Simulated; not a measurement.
Values are calculated unless marked as measured or tabulated.
All-electron atom: the dubnium ion Db4+ in [Rn] 5f14 6d1. Code: a radial shooting solver on a logarithmic mesh with Libxc functionals. Model: Dirac Kohn-Sham, SOGGA, spin-unpolarised, spherical densities, point nucleus; open shells are shared between the two j in proportion to 2j + 1.

Spin-orbit splittings of the eigenvalues, e(l+1/2) - e(l-1/2), with zeta = 2 splitting/(2l+1) and mean radii in bohr:

\begin{tabular}{lrrrrr}
shell & occ. & splitting (eV) & zeta (eV) & <r> j=l-1/2 & <r> j=l+1/2 \\ \hline
2p & 6 & 7590 & 5060 & 0.03590 & 0.04810 \\
3p & 6 & 1809 & 1206 & 0.1111 & 0.1329 \\
3d & 10 & 331.7 & 132.7 & 0.1136 & 0.1198 \\
4p & 6 & 501.7 & 334.5 & 0.2531 & 0.2938 \\
4d & 10 & 85.85 & 34.34 & 0.2862 & 0.2975 \\
4f & 14 & 24.52 & 7.005 & 0.2782 & 0.2835 \\
5p & 6 & 135.8 & 90.57 & 0.5281 & 0.6120 \\
5d & 10 & 19.71 & 7.883 & 0.6599 & 0.6874 \\
5f & 14 & 3.357 & 0.9592 & 0.8822 & 0.9068 \\
6p & 6 & 23.50 & 15.67 & 1.209 & 1.449 \\
6d & 1 & 1.906 & 0.7624 & 1.903 & 1.993 \\
\end{tabular}

The calculation behind this took 0.22 s (wall time) on one thread (processor not recorded).
